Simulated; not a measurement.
Values are calculated unless marked as measured or tabulated.
Correlation energies from several functionals, in hartree. Species: Rg [Rn] 5f14 6d10 7s1; P3+ [Ne] 3s2; Pb4+ [Xe] 4f14 5d10; Ga+ [Ar] 3d10 4s2. Code: a radial shooting solver on a logarithmic mesh with Libxc functionals. Model: non-relativistic Kohn-Sham, r2SCAN, spin-polarised, spherical densities, point nucleus; meta-GGA in the generalised Kohn-Sham scheme. Every spin shell is full or empty, so the densities are truly spherical. Functionals are evaluated on that one density, not self-consistently.

functional       Rg       P3+     Pb4+      Ga+
PW92        -12.087   -1.0004  -8.3694  -2.7148
PZ          -12.104  -0.99840  -8.3766  -2.7110
Wigner      -6.0202  -0.62898  -4.2575  -1.5958
Chachiyo    -11.968  -0.98325  -8.2812  -2.6740
PBE         -7.3524  -0.44215  -4.9309  -1.4328
PBEsol      -8.1644  -0.52474  -5.5084  -1.6424
LYP         -6.1978  -0.50984  -4.3243  -1.4573
P86         -8.2142  -0.50829  -5.5293  -1.6298
PW91        -7.8515  -0.49205  -5.2910  -1.5570
AM05        -11.470  -0.90146  -7.8971  -2.5014
SCAN        -7.3974  -0.44669  -4.9268  -1.4500
r2SCAN      -7.3959  -0.45061  -4.9410  -1.4589
Tao-Mo      -7.2239  -0.40254  -4.8234  -1.3680

Time and hardware: 4 timed runs behind this took 0.16 to 0.51 s of wall time each, on one thread (processor not recorded).
